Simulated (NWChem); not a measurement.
System: C2H4AgCl; SMILES of its parts C=C.[Cl][Ag]

```xyz
8

Ag     0.0000     0.0000     0.0541
Cl     0.0000     0.0000    -2.2294
C      0.0000     0.6904     2.1855
C      0.0000    -0.6904     2.1855
H     -0.9378     1.2620     2.2823
H      0.9378     1.2620     2.2823
H      0.9378    -1.2620     2.2823
H     -0.9378    -1.2620     2.2823
```
Atoms are numbered in this order, from 1.

Results from NWChem. The geometry was optimised at PBE-D3(BJ)/def2-SVP. def2 effective core potentials on Ag; no spin-orbit coupling.

For level PBE0/STO-3G (all-electron, non-relativistic):

| Property | Result |
|---|---|
| highest occupied level (eV) | -3.59 |
| orbital gap (eV) | 4.25 |
| dipole (D) | 4.62 |

What are these values for level PBE0/def2-SVP (core potentials)?


| Property | Value |
|---|---|
| highest occupied level (eV) | -7.00 |
| orbital gap (eV) | 5.04 |
| dipole (D) | 6.86 |
